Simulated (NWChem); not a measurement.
InNH$_{3}$ClF$_{2}$; SMILES of its parts N.[Cl][In]([F])[F]

```xyz
8

In     0.1862    -0.1547     0.0000
F      0.6685    -1.0718     1.6646
F      0.6685    -1.0718    -1.6646
Cl    -0.0378     2.1729     0.0000
N     -1.9547    -0.9615     0.0000
H     -2.6793    -0.2433     0.0000
H     -2.0756    -1.5465    -0.8286
H     -2.0756    -1.5465     0.8286
```
Atoms are numbered in this order, from 1.

All runs: NWChem. Medium grid unless said otherwise, to which SCAN and Minnesota functionals are sensitive. Structure relaxed at the PBE0/def2-SVP level. No frequency run checked for a minimum. def2 effective core potentials on In; no spin-orbit coupling.

For level r2SCAN0/def2-SVP:

```
Quantity                     Value
---------------------------  -----
highest occupied level (eV)  -8.95
orbital gap (eV)              7.58
```

Task: What are these values for level PW6B95/def2-SVP?

Result: The highest occupied level (eV) is -8.72 and the orbital gap (eV) comes out as 7.21.
